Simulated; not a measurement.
All-electron atom: the terbium ion Tb3+ in [Kr] 4d10 4f8.5 5s1.5 5p6 (fractional occupations, a model configuration).

Method: Dirac Kohn-Sham, PBE, spin-unpolarised, spherical densities, point nucleus; open shells fill j = l - 1/2 first; computed with a radial shooting solver on a logarithmic mesh with Libxc functionals.

Energy parts (eV):
| part | energy |
|---|---|
| total | -318824.41 |
| kinetic | 348745.41 |
| electron-nucleus | -783083.99 |
| Hartree | 122489.79 |
| exchange-correlation | -6975.61 |

Orbitals (lengths in bohr, moments of r in powers of bohr; r(max) is where P^2 peaks):
orbital  occ.  eigenvalue (eV)      <r^4>   r(max)  small-component weight
1s1/2       2        -51836.18  1.063e-06  0.01364                5.88e-02
2s1/2       2        -8613.354  0.0001675  0.07766                1.30e-02
2p1/2       2        -8186.042  0.0001034  0.05859                1.31e-02
2p3/2       4        -7439.412  0.0001370  0.06451                1.21e-02
3s1/2       2        -1933.874   0.006465   0.2200                4.14e-03
3p1/2       2        -1748.237   0.005860   0.2073                4.08e-03
3p3/2       4        -1594.107   0.007234   0.2198                3.81e-03
3d3/2       4        -1274.635   0.005197   0.1744                3.69e-03
3d5/2       6        -1241.011   0.005546   0.1779                3.61e-03
4s1/2       2        -407.3532     0.1595   0.5051                1.32e-03
4p1/2       2        -334.6354     0.1811   0.5089                1.24e-03
4p3/2       4        -300.3145     0.2236   0.5355                1.14e-03
4d3/2       4        -180.6310     0.3187   0.5420                9.71e-04
4d5/2       6        -174.4255     0.3413   0.5506                9.45e-04
5s1/2     1.5         -75.9279      5.351    1.175                2.81e-04
5p1/2       2         -55.7967      8.554    1.277                2.27e-04
5p3/2       4         -51.0276      10.80    1.353                2.03e-04
4f5/2       6         -33.1160      2.219   0.5508                5.61e-04
4f7/2     2.5         -32.2888      2.375   0.5559                5.50e-04

The highest occupied level is 4f7/2 at -32.289 eV. The density falls to 0.001 e/bohr^3 at r = 3.24 bohr. Summed over all electrons, <r^2> = 34.69 bohr^2, which gives a Langevin (diamagnetic) susceptibility term of -27.5 x 10^-6 cm^3/mol.

Timing: the run behind this took 0.15 s (wall time) on one thread of Arm Neoverse V2. The host was shared, so the time is rough.
